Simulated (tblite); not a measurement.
C3H11B2N (charge +1 and doublet state).
Bonds: C1–B2, B2–C3, C3–B4, B4–N5, N5–C6. Hydrogens: H7, H8, H9 on C1; H10 on B2; H11, H12 on C3; H13 on B4; H14 on N5; H15, H16, H17 on C6.

Computed with GFN2-xTB (tblite), gas phase: L-BFGS steps from a force-field or distance-geometry start until the largest atomic force falls under 0.01 eV/Å.

Step 35: E = -461.2797 eV
```
atom  x, y, z in Å  |  force x, y, z in eV/Å
C1      2.6755    0.1521    0.7113    0.066  -0.008   0.034
B2      1.1885    0.4885    0.3472    0.125   0.041   0.085
C3      0.5898   -0.7277   -0.4489   -0.036  -0.022   0.039
B4     -0.9925   -0.9401   -0.4532   -0.156  -0.099   0.009
N5     -2.0276   -0.3665    0.2311   -0.151   0.131   0.017
C6     -2.2311    0.9684    0.7574    0.041  -0.075   0.000
H7      3.2491    1.0398    0.9735   -0.037   0.028  -0.056
H8      2.6434   -0.5053    1.5849    0.034   0.057  -0.015
H9      3.2138   -0.4013   -0.0586    0.028   0.060   0.105
H10     0.6549    1.4815    0.6276   -0.002  -0.009  -0.013
H11     0.9220   -0.6328   -1.4865   -0.022  -0.040  -0.037
H12     1.0417   -1.6596   -0.1055   -0.022  -0.036  -0.087
H13    -1.2347   -1.8648   -1.1362   -0.008  -0.060  -0.095
H14    -2.8510   -0.9434    0.3811    0.071   0.027  -0.044
H15    -1.8486    1.7189    0.0596   -0.059  -0.107   0.178
H16    -3.2930    1.1422    0.9400    0.120   0.033  -0.070
H17    -1.7074    1.0618    1.7151    0.009   0.080  -0.052
```

Step 36: E = -461.2854 eV
```
atom  x, y, z in Å  |  force x, y, z in eV/Å
C1      2.6748    0.1568    0.7092    0.055  -0.004   0.051
B2      1.1881    0.4885    0.3527    0.032  -0.016   0.009
C3      0.5851   -0.7344   -0.4414    0.047   0.022   0.028
B4     -0.9970   -0.9475   -0.4438   -0.115  -0.109  -0.065
N5     -2.0348   -0.3632    0.2279   -0.045   0.017  -0.029
C6     -2.2261    0.9689    0.7598    0.015  -0.075   0.017
H7      3.2466    1.0450    0.9696   -0.010   0.054  -0.063
H8      2.6463   -0.4975    1.5823    0.020   0.018   0.074
H9      3.2152   -0.4040   -0.0518    0.039   0.071   0.037
H10     0.6452    1.4809    0.6230    0.036  -0.041  -0.010
H11     0.9133   -0.6311   -1.4808   -0.048  -0.014  -0.022
H12     1.0519   -1.6659   -0.1154   -0.062  -0.014  -0.044
H13    -1.2303   -1.8682   -1.1415   -0.025  -0.006  -0.022
H14    -2.8592   -0.9395    0.3683    0.018   0.041  -0.024
H15    -1.8395    1.7194    0.0670   -0.032  -0.073   0.129
H16    -3.2861    1.1485    0.9382    0.075   0.052  -0.031
H17    -1.7004    1.0550    1.7164   -0.002   0.079  -0.032
```

Question: Estimate the geometry and energy of step 37. (The exact step hangs on the optimiser's Hessian estimate; all steps are aligned on step 36, rigid shifts and turns removed.)

Answer: E = -461.2882 eV, largest force 0.130 eV/Å
```
atom  x, y, z in Å  |  force x, y, z in eV/Å
C1      2.6741    0.1592    0.7084    0.041   0.005   0.058
B2      1.1876    0.4885    0.3554   -0.017  -0.052  -0.028
C3      0.5831   -0.7366   -0.4368    0.049   0.027   0.001
B4     -1.0009   -0.9534   -0.4401   -0.043  -0.084  -0.089
N5     -2.0385   -0.3612    0.2232   -0.014  -0.061  -0.037
C6     -2.2216    0.9670    0.7617   -0.004  -0.047   0.021
H7      3.2442    1.0485    0.9651    0.010   0.081  -0.052
H8      2.6464   -0.4922    1.5820    0.017  -0.001   0.119
H9      3.2161   -0.4042   -0.0475    0.052   0.054  -0.011
H10     0.6400    1.4791    0.6211    0.047  -0.029  -0.001
H11     0.9062   -0.6292   -1.4783   -0.053  -0.005  -0.008
H12     1.0559   -1.6677   -0.1196   -0.069  -0.018  -0.026
H13    -1.2272   -1.8734   -1.1416   -0.038   0.001  -0.004
H14    -2.8647   -0.9355    0.3579   -0.010   0.042  -0.015
H15    -1.8332    1.7183    0.0750    0.011  -0.018   0.056
H16    -3.2788    1.1541    0.9372    0.009   0.048  -0.001
H17    -1.6958    1.0503    1.7167    0.013   0.059   0.016
```

The energy changes by -0.0027 eV. The first-order estimate −F·Δx gives -0.0039 eV and the mean of the old and new forces, exact on a quadratic surface, -0.0027 eV. The step makes an angle of 68° with the force vector and moves no atom by more than 0.012 Å.

What follows is the cost of the whole relaxation. Time: 1.5 s of wall time. Hardware: an Arm Neoverse V1 with one thread, shared host with 32 logical CPUs at a one-minute load of 15.
